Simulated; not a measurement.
The numbers below are computed, except where a source is named.
Species: Rf3+. Configuration: [Rn] 5f14 7s1.

Level of theory: scalar-relativistic Kohn-Sham, PBEsol, spin-polarised, spherical densities, finite nucleus; open shells are filled with parallel spins first (spin-orbit coupling, left out, can overturn this in heavy ions); Fermi nuclear charge, rms radius 5.95 fm (estimated from 0.836 A^(1/3) + 0.57 fm) (a radial shooting solver on a logarithmic mesh with Libxc functionals).

Energy parts (eV):
part                       energy
total                 -1046293.61
kinetic                1308411.83
electron-nucleus      -2717742.11
Hartree                 378905.38
exchange-correlation    -15868.71

Orbitals (lengths in bohr, moments of r in powers of bohr; r(max) is where P^2 peaks; r(90%) holds 90 % of the orbital's charge):
orbital  occ.  eigenvalue (eV)       <r^4>   <1/r>    r(max)  r(90%)
1s up       1        -157625.1   9.873e-08   156.2  0.006355  0.0212
1s down     1        -157625.1   9.873e-08   156.2  0.006355  0.0212
2s up       1        -30998.44  0.00001263   36.91   0.03948  0.0742
2s down     1        -30998.44  0.00001263   36.91   0.03948  0.0742
2p up       3        -24437.53  0.00001338   28.35   0.03521  0.0752
2p down     3        -24437.53  0.00001338   28.35   0.03521  0.0752
3s up       1        -8144.033   0.0004451   13.39    0.1130   0.180
3s down     1        -8144.028   0.0004451   13.39    0.1130   0.180
3p up       3        -6370.997   0.0005951   11.04    0.1191   0.194
3p down     3        -6370.992   0.0005951   11.04    0.1191   0.194
3d up       5        -5117.685   0.0004698   10.07   0.09804   0.184
3d down     5        -5117.679   0.0004698   10.07   0.09804   0.184
4s up       1        -2239.584    0.008493   5.874    0.2503   0.374
4s down     1        -2239.573    0.008492   5.874    0.2503   0.374
4p up       3        -1663.631     0.01276   4.962    0.2740   0.414
4p down     3        -1663.619     0.01276   4.962    0.2740   0.414
4d up       5        -1186.044     0.01557   4.466    0.2764   0.437
4d down     5        -1186.031     0.01557   4.466    0.2764   0.437
4f up       7        -715.5981     0.01513   4.123    0.2349   0.436
4f down     7        -715.5865     0.01513   4.123    0.2349   0.436
5s up       1        -552.1442      0.1324   2.746    0.5050   0.739
5s down     1        -552.1309      0.1324   2.746    0.5050   0.739
5p up       3        -364.8661      0.2311   2.303    0.5694   0.851
5p down     3        -364.8511      0.2311   2.303    0.5694   0.851
5d up       5        -197.9525      0.4318   1.943    0.6318   0.997
5d down     5        -197.9284      0.4317   1.943    0.6318   0.997
5f up       7         -46.0124       2.125   1.412    0.7418    1.46
5f down     7         -45.9412       2.075   1.414    0.7416    1.46
6s up       1        -105.8050       2.989   1.174     1.045    1.61
6s down     1        -105.7227       2.968   1.175     1.045    1.61
6p up       3         -61.6053       7.924  0.9010     1.277    2.07
6p down     3         -61.3574       7.719  0.9052     1.276    2.05
7s up       1         -28.4888       90.60  0.4695     2.464    3.80
7s down     0         -27.2900       88.81  0.4729     2.453    3.78

The highest occupied level is 7s up at -28.489 eV. Spin moment in Bohr magnetons: 1. Summed over all electrons, <r^2> = 51.12 bohr^2, which gives a Langevin (diamagnetic) susceptibility term of -40.5 x 10^-6 cm^3/mol. The density falls to 0.001 e/bohr^3 at r = 3.79 bohr.

Timing: the calculation behind this took 0.3 s (wall time) on one thread (processor not recorded).
